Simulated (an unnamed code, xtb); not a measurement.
**C3H12Si2: 5 structures ranked**

5 gas-phase structures of C3H12Si2, from a drawn sample of its isomers (lower ones may exist). Each was relaxed with GFN2-xTB; where two conformers were screened, the lower at r2SCAN-D4/def2-SVP is listed:

A. `C[SiH](C)C[SiH3]`, a singlet
B. `CC[SiH2]C[SiH3]`, a singlet
C. `C[Si](C)(C)[SiH3]`, a singlet
D. `C[SiH2][C@@H](C)[SiH3]`, a singlet
E. `CC[Si@@H](C)[SiH3]`, a singlet

**Question.** Which do you expect lowest at r2SCAN-D4/def2-SVP, and how would the others follow?

**Answer.** Calculated order at r2SCAN-D4/def2-SVP: A (0.0), C (0.8), B (11.8), E (12.2), D (13.0) kcal/mol. Less than 1 kcal/mol parts A and C; B and E; E and D, so the order within those pairs means little.

Energies above the lowest of each column, in kcal/mol; the last columns are at B3LYP/def2-SVP geometries:

```csv
structure,GFN2-xTB,HF/STO-3G,r2SCAN-D4/def2-SVP,B3LYP/def2-SVP,CCSD(T)/def2-SVP + ΔMP2/def2-TZVPP
A,3.4,3.4,0.0,0.0,0.0
C,9.8,0.0,0.8,0.2,1.6
B,0.0,15.5,11.8,10.6,12.5
E,6.6,11.4,12.2,10.4,13.7
D,0.8,17.3,13.0,12.4,13.3
```

CCSD(T)/def2-SVP + ΔMP2/def2-TZVPP puts A lowest; GFN2-xTB picks B, HF/STO-3G picks C. CCSD(T)/def2-SVP + ΔMP2/def2-TZVPP orders those it was run on as A (0.0), C (1.6), B (12.5), D (13.3), E (13.7) kcal/mol. Less than 1 kcal/mol parts B and D; D and E, so the order within those pairs means little. Flexible structures stand in one conformer each, not always the lowest. E keeps a small imaginary mode. The ΔMP2 step shifts differences by up to 3.4 kcal/mol, which makes them less sure. ΔMP2 is the change of the MP2 energy from the smaller to the larger basis.

Over these structures GFN2-xTB departs from r2SCAN-D4/def2-SVP by 7.7 kcal/mol on average once a common shift is removed. The r2SCAN-D4/def2-SVP energy: about 2.4 s on a shared host (unnamed code).

Hardware for the timed runs behind this: 2 threads of Intel Xeon 6975P-C (Granite Rapids). The machines were shared, and the unnamed code was a development build.
